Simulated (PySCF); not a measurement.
## Relativistic effects on the NMR shieldings of `[O+]#[C-]->[W](<-[C-]#[O+])(<-[C-]#[O+])(<-[C-]#[O+])(<-[C-]#[O+])<-[C-]#[O+]`, C₆O₆W

Bonds: W1-C2 2.010 Å, W1-C4 2.010 Å, W1-C6 2.011 Å, W1-C8 2.010 Å, W1-C10 2.010 Å, W1-C12 2.010 Å, C2-O3 1.137 Å, C4-O5 1.137 Å, C6-O7 1.137 Å, C8-O9 1.137 Å, C10-O11 1.137 Å, C12-O13 1.137 Å.

Calculated values (PySCF 2.14 with density-fitted X2C routines): GIAO shieldings, PBE0/pcSseg-1 (x2c-TZVPall-2c with s functions decontracted on W), IEF-PCM dichloromethane, Gaussian nuclear model, GFN2-xTB geometry. The geometry comes from tight binding, so the shape of the complex may be an artefact.

Equivalent atoms are averaged.

Isotropic shieldings, SFX2C-1e:
```
              atoms  σ (ppm)
                 W1     5184
O3/O5/O7/O9/O11/O13    -62.9
C2/C4/C6/C8/C10/C12    -24.3
```

Task: What does spin–orbit coupling add to each value?

Result: 
```json
{"atoms": "W1", "place against the nearest atom past Zn": "itself", "spin change": "+3576", "σ, full (ppm)": "8761"}
{"atoms": "O3/O5/O7/O9/O11/O13", "place against the nearest atom past Zn": "2 bonds away", "spin change": "-1.5", "σ, full (ppm)": "-64.3"}
{"atoms": "C2/C4/C6/C8/C10/C12", "place against the nearest atom past Zn": "bonded", "spin change": "+9.1", "σ, full (ppm)": "-15.2"}
```

Spin change: spin–orbit X2C less spin-free X2C; at a heavy nucleus it also holds the spin-dependent field terms, which shield all compounds of the element alike (a few ppm at F already). At C2/C4/C6/C8/C10/C12 (bonded): shielded by 9.1 ppm, so its chemical shift falls against a spin-free estimate.

Task: How much does spin–orbit coupling lower the total energy, and what happens to the HOMO–LUMO gap?

Result: With screened-nuclear spin–orbit coupling the energy falls by 323.3 eV, nearly all of it in the cores of the heavy atoms; the gap goes from 5.49 to 5.33 eV.

Time and hardware: of two timed runs behind this (inputs of 13 atoms), the shorter needed 2.7 min of wall time and the longer 8.4 min, on one thread of Intel Xeon 6975P-C. The hosts were shared with other jobs, which can slow a run.
